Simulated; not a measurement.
Reactions of BFH6O2Si2 (`FB(O[SiH3])O[SiH3]`).

Program: an electronic-structure code. Geometries: PBE0-D4/def2-TZVP. ΔE: electronic, gas phase. CCSD(T)/CBS adds triple-zeta CCSD(T) − MP2 to the extrapolated MP2 energy (def2 sets, frozen cores). This one scheme is used for every species. For Ga outer-core shells are correlated without core-valence functions, which leaves a few kJ/mol of doubt a bond. Scalar relativity is left out up to krypton. Each species was taken in one conformer, which may not be the lowest.

(1) Order these by ΔE at CCSD(T)/CBS, lowest first. (An estimate is asked.)
A. `FB(O[SiH3])O[SiH3]` + H₂ → `FBO[SiH3]` + `O[SiH3]`
B. `FB(O[SiH3])O[SiH3]` + `CN[SiH2]O` → `CN([SiH3])[SiH2]O` + `OB(F)O[SiH3]`
C. `FB(O[SiH3])O[SiH3]` + `C[O][Ga]([OH])[SH]` → `C[O][Ga]([SH])[O][SiH3]` + `OB(F)O[SiH3]`
D. `FB(O[SiH3])O[SiH3]` → `OB(F)O[SiH3]` + `[SiH2]`
E. `FB(O[SiH3])O[SiH3]` + `B1CN1` → `[SiH3]N1BC1` + `OB(F)O[SiH3]`
F. `FB(O[SiH3])O[SiH3]` + `CC(C)CO` → `OCB(F)O[SiH3]` + `CC(C)O[SiH3]`
G. `FB(O[SiH3])O[SiH3]` + `N=CCS` → `N=C([SiH3])CS` + `OB(F)O[SiH3]`
H. `FB(O[SiH3])O[SiH3]` + HCl → `FB(Cl)O[SiH3]` + `O[SiH3]`

Largest T1 diagnostic: 0.014, for `[SiH2]`.

Results:

(1) C (-14.7 kJ/mol), E (+13.3 kJ/mol), B (+32.0 kJ/mol), H (+51.6 kJ/mol), G (+93.9 kJ/mol), A (+106.7 kJ/mol), F (+165.3 kJ/mol), D (+320.4 kJ/mol).

Wall times of runs on species here (2 to 15 atoms): PBE0-D4/def2-TZVP relaxation (19 runs), 0.15 s to 4.1 min each on 2 to 4 threads, plus one NVIDIA H100 GPU for 3 of the runs; PBE0-D4/def2-TZVP vibrational analysis (14 runs), 0.15 s to 4.4 min each on 2 to 4 threads. They ran on various AMD EPYC, Arm Neoverse and Intel Xeon processors (where recorded). Some hosts and some GPUs were shared, and the program was a development build.
